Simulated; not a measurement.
Problem. Spin polarisation of the 5f4 shell in U2+. Start: [Rn] 5f(up 2, down 2); electrons of 5f are moved from spin down to spin up, other shells keep equal spins. All-electron calculation, non-relativistic Kohn-Sham, r2SCAN, spin-polarised, spherical densities, point nucleus; meta-GGA in the generalised Kohn-Sham scheme. Program: a radial shooting solver on a logarithmic mesh with Libxc functionals. Estimate the energy gained and the exchange splitting at a moment of 4 Bohr magnetons.

Solution. At moment 4 the spin-polarisation energy is -3.146 eV and the 5f exchange splitting 3.146 eV, that is 0.787 eV per Bohr magneton; E = -I m^2/4 would give I = 0.786 eV.

Of two timed runs behind this, the shorter took 0.33 s of wall time and the longer 0.36 s, on one thread (processor not recorded).
